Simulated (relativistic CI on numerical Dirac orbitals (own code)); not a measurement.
## Sensitivity of the levels of Lv43+ to α and to the nuclear radius

Method of calculation: Dirac-Coulomb-Breit CI, orbitals from a KLI potential per configuration, derivatives by finite differences, unscaled Slater integrals, QED left out (own radial code, finite nucleus).

CI space (outside the closed core [Kr] 4d10 4f14): 5s2 5p6 5d5, 5s2 5p6 5d4 5f, 5s2 5p4 5d7, 5s2 5p6 5d4 6s, 5s 5p6 5d6, 5s2 5p6 5d3 6s2, 5p6 5d7, 5p6 5d5 6s2. Levels of other configurations are missing.

With x = (α/α₀)² − 1 an excitation energy changes as ω = ω₀ + qx; K = 2q/ω₀ is the relative enhancement. Terms are leading LS components, so labels can repeat. The field-shift factor is F = δν/δ⟨r²⟩ for the transition from the lowest level.

Lowest level 5s2 5p6 5d5 2D_5/2.

```tsv
Level	ω₀ (cm⁻¹)	q (cm⁻¹)	K	F (GHz/fm²)
5s2 5p6 5d5 6S_5/2	355496	402000	2.26	214
5s2 5p6 5d5 4G_7/2	390171	399500	2.05	215
5s2 5p6 5d5 4D_3/2	392823	401000	2.04	212
5s2 5p6 5d5 2H_11/2	399597	397400	1.99	220
5s2 5p6 5d5 2G_9/2	413272	400400	1.94	218
5s2 5p6 5d5 2D_5/2	422494	402000	1.9	222
5s2 5p6 5d5 2F_7/2	434627	401000	1.85	215
5s2 5p6 5d5 2S_1/2	434687	408600	1.88	220
5s2 5p6 5d5 2D_3/2	485643	408000	1.68	230
5s2 5p6 5d5 6S_5/2	739410	801700	2.17	422
5s2 5p6 5d5 4D_7/2	768548	802500	2.09	425
5s2 5p6 5d5 4G_11/2	775077	799900	2.06	432
5s2 5p6 5d5 4G_9/2	778221	801100	2.06	428
5s2 5p6 5d5 4D_1/2	786514	803200	2.04	432
5s2 5p6 5d5 4P_3/2	791073	803800	2.03	429
5s2 5p6 5d5 2I_13/2	794478	798400	2.01	437
5s2 5p6 5d5 2F_5/2	795824	801800	2.02	432
5s2 5p6 5d5 2H_9/2	814578	802500	1.97	432
5s2 5p6 5d5 2G_7/2	821252	800800	1.95	437
5s2 5p6 5d5 4F_5/2	822203	802600	1.95	435
5s2 5p6 5d5 2D_3/2	823999	801200	1.94	427
5s2 5p6 5d5 4P_1/2	840535	803500	1.91	431
5s2 5p6 5d5 2G_7/2	844936	802000	1.9	438
```

At this charge energies of transitions that change n are usually good to better than 1 %, and those within a shell (Δn = 0) to a few per cent.
